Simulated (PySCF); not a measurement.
Be(F)(Et) (C2H5BeF), SMILES C[CH2][Be][F]. Heavy atoms are numbered as in [Be:1]([F:2])[CH2:3][CH3:4]. Hydrogens are named by the atom that carries them.

Geometry optimised at PBE-D3(BJ)/def2-SVP. The values are those of a single conformer.

All values below come from r2SCAN/def2-TZVPD (PySCF).

Mulliken values depend strongly on the basis, most of all with diffuse functions as here. ESP charges are fitted to the potential on shells at 1.4 to 2.0 van der Waals radii. Atomic charges (e), one atom of each kind:

| atom | Mulliken | meta-Löwdin | IAO | ESP fit |
|---|---|---|---|---|
| Be1 | 0.39 | 1.38 | 1.52 | ___ |
| F2 | -0.26 | -0.80 | -0.87 | -0.42 |
| C3 (CH2) | -0.08 | -0.79 | -0.92 | -0.22 |
| C4 (CH3) | -0.78 | -0.32 | -0.41 | -0.08 |
| H on C3 | 0.09 | 0.11 | 0.14 | ___ |
| H on C4 | 0.20 | 0.11 | 0.13 | ___ |

Task: Some entries are withheld; supply them. (The exact figures need the calculation; the answer reports its results.)

Result: 
- Be1, ESP fit: 0.61
- H on C3, ESP fit: 0.02
- H on C4, ESP fit: 0.02
